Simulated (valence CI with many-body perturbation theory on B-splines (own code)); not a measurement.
**From CI to CI+MBPT in Md80+**

Computed by relativistic CI+MBPT: three valence electrons over a frozen Dirac-Fock core [Ar], a basis of 9 s, 9 p, 10 d, 8 f, 5 g, 3 h, 1 i functions for each j, with the one-electron correlation potential Σ1, the two-electron term Σ2, the three-electron term Σ3, Breit, model QED; selected CI, second order for the rest (own B-spline code, finite nucleus).

The last digits are not significant, and no measured levels were compared; by estimate large intervals hold to a few tenths of a per cent, small ones and those within an open d or f shell to about a per cent. The list stops below the first excitations out of the core. Only levels of the ground parity were solved; by the run's estimate the other parity begins above the list, which can be wrong where configurations are misplaced.

Each rung adds one term. CI alone is the Dirac-Coulomb CI over the frozen core; QED comes last and gives the full result, which names the levels. Energies are above (3d3/2^3) J=3/2 on the same rung, in cm⁻¹.

Levels are named by their leading jj configuration (3d3/2^4 stands for four electrons in 3d with j = 3/2), which in mixed levels can hold well under half, so a name can repeat and another be missing.

| Level | CI alone |
| --- | --- |
| (3d3/2^2 3d5/2) J=5/2 | 2487420 |
| (3d3/2^2 3d5/2) J=3/2 | 2552840 |
| (3d3/2^2 3d5/2) J=9/2 | 2618630 |
| (3d3/2^2 3d5/2) J=7/2 | 2627930 |
| (3d3/2^2 3d5/2) J=1/2 | 2624020 |

Q: What do these energies become with core correlation, Breit and QED?

A: (3d3/2^2 3d5/2) J=5/2 2455130 (-32284); (3d3/2^2 3d5/2) J=3/2 2526210 (-26635); (3d3/2^2 3d5/2) J=9/2 2549710 (-68923); (3d3/2^2 3d5/2) J=7/2 2569680 (-58249); (3d3/2^2 3d5/2) J=1/2 2590030 (-33987).

Q: How does the ionisation energy move along the ladder, and which term matters most?

A: CI alone 11138, + Σ1 11141, + Σ2 11148, + Σ3 11148, + Breit 11132, + QED 11133 eV. The largest step is Breit, -16 eV. NIST lists 11130 ± 150 eV (theoretical).

The run behind this took 25 s of wall time on one thread of Arm Neoverse V2. The host was shared, so the time is rough.
